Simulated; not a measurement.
Reaction (formal exchange of groups at the Al–B bond): `C[B]([GeH3])[AlH][F]` + `COC(C)C` → `CC(C)[O][AlH][F]` + `C[B](C)[GeH3]`

Computed with an electronic-structure code on PBE0-D4/def2-TZVP structures; ΔE is electronic, products minus reactants. CCSD(T)/CBS adds triple-zeta CCSD(T) − MP2 to the extrapolated MP2 energy (def2 sets, frozen cores). For Ge outer-core shells are correlated without core-valence functions, which leaves a few kJ/mol of doubt a bond. Scalar relativity is left out up to krypton. One conformer a species, not always the lowest.

```csv
level,ΔE (kcal/mol)
CCSD/def2-SVP,-60.3
CCSD/CBS(def2),-63.0
```

(1) What does CCSD(T)/CBS give? (Estimate.)

Largest T1 diagnostic among the species: 0.013.

Results:

(1) The calculation gave: -62.6 kcal/mol. The listed levels differ from it by 2.3, -0.4 kcal/mol.

Leaving LDA and LC-ωPBE aside and taking each functional with its dispersion term where it has one, the values, not all of them listed here, spread over 5.4 kcal/mol, from BHLYP-D4 to revPBE-D4. LDA lies −1.7 kcal/mol from PBE without D4. From BLYP to BHLYP (50 % exact exchange), in def2-TZVPP and without D4, ΔE moves by −2.7 kcal/mol.

CCSD(T)/CBS has its own doubt, a few kJ/mol and more with outer-core shells, so smaller differences from it don't rank the levels.

Wall-clock times of runs on species here: CCSD(T)/def2-TZVPP single point (4 runs), 9 s to 14 min each. They ran on 2 to 4 threads of various AMD EPYC and Arm Neoverse processors (where recorded), plus one NVIDIA H100 GPU for one of the runs. Some shared hosts and GPUs; development build.
